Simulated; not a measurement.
`C[Si](N)(N)N` + `N[SiH](F)[CH2][AlH2]` → `N[Si](N)(N)F` + `C[SiH](N)[CH2][AlH2]`  (redistribution)

Gas-phase electronic energies from the program, PBE0-D4/def2-TZVP geometries. CCSD(T)/CBS is the MP2 limit (def2-TZVPP, def2-QZVPP) plus CCSD(T) − MP2 in def2-TZVPP, frozen cores. Each species was taken in one conformer, which may not be the lowest. Close contacts that the SMILES don't draw, and that count in the energies: Al···F 2.03 Å in `N[SiH](F)[CH2][AlH2]`.

```csv
species,CCSD(T)/CBS(def2) energy (Eh)
`C[Si](N)(N)N`,-496.78546
`N[SiH](F)[CH2][AlH2]`,-727.96995
`N[Si](N)(N)F`,-556.78125
`C[SiH](N)[CH2][AlH2]`,-667.96457
```

(1) Work out ΔE.

Largest T1 diagnostic among the species: 0.011.

Results:

(1) ΔE = (-556.78125) + (-667.96457) − (-496.78546) − (-727.96995) = 0.00959 Eh = +6.0 kcal/mol.

In def2-TZVPP, CCSD(T) changes the Hartree–Fock value by +3.6 kcal/mol (the triples alone add +0.6 kcal/mol) and MP2 changes it by +3.9 kcal/mol.

Wall-clock times of runs on species here: CCSD(T)/def2-TZVPP single point (4 runs), 51 s to 19 min each. They ran on 4 threads of various AMD EPYC, Arm Neoverse and Intel Xeon processors. Shared hosts; development build.
